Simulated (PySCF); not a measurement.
**Radial density of Po²⁺ (polonium, charge +2)**

TPSS, [Xe] 4f14 5d10 6s2 6p1 7s1, 7s spin antiparallel (an excited configuration). Computed with PySCF 2.14 in aug-cc-pwCVTZ-DK3 (11s10p8d5f1g, 125 functions), with scalar relativity by spin-free X2C-1e.

```json
{"r (bohr)": "0.0147", "4πr²ρ (e/bohr)": "110.1", "4πr²(ρα − ρβ)": "0.0052"}
{"r (bohr)": "0.0247", "4πr²ρ (e/bohr)": "110.1", "4πr²(ρα − ρβ)": "0.0120"}
{"r (bohr)": "0.0416", "4πr²ρ (e/bohr)": "156.7", "4πr²(ρα − ρβ)": "0.0071"}
{"r (bohr)": "0.0699", "4πr²ρ (e/bohr)": "134.1", "4πr²(ρα − ρβ)": "-0.0030"}
{"r (bohr)": "0.118", "4πr²ρ (e/bohr)": "145.8", "4πr²(ρα − ρβ)": "0.0159"}
{"r (bohr)": "0.198", "4πr²ρ (e/bohr)": "101.9", "4πr²(ρα − ρβ)": "-0.0013"}
{"r (bohr)": "0.333", "4πr²ρ (e/bohr)": "102.9", "4πr²(ρα − ρβ)": "0.0309"}
{"r (bohr)": "0.560", "4πr²ρ (e/bohr)": "44.30", "4πr²(ρα − ρβ)": "0.0250"}
{"r (bohr)": "0.942", "4πr²ρ (e/bohr)": "24.27", "4πr²(ρα − ρβ)": "0.0151"}
{"r (bohr)": "1.58", "4πr²ρ (e/bohr)": "7.093", "4πr²(ρα − ρβ)": "0.2405"}
{"r (bohr)": "2.66", "4πr²ρ (e/bohr)": "1.200", "4πr²(ρα − ρβ)": "0.3912"}
{"r (bohr)": "4.48", "4πr²ρ (e/bohr)": "0.3621", "4πr²(ρα − ρβ)": "-0.2926"}
{"r (bohr)": "7.54", "4πr²ρ (e/bohr)": "0.02357", "4πr²(ρα − ρβ)": "-0.0234"}
{"r (bohr)": "12.7", "4πr²ρ (e/bohr)": "2.337e-05", "4πr²(ρα − ρβ)": "0.0000"}
```

Densities and radii are taken from the X2C orbitals without a picture-change correction, which distorts them close to the nucleus.

Spin-orbit coupling, absent here, splits the open shell strongly. The outer electron is Rydberg-like, and this basis confines it to a smaller radius and binds it less than a complete one would. With the s spin flipped the determinant is a mixture of two multiplicities, not a spectroscopic state.
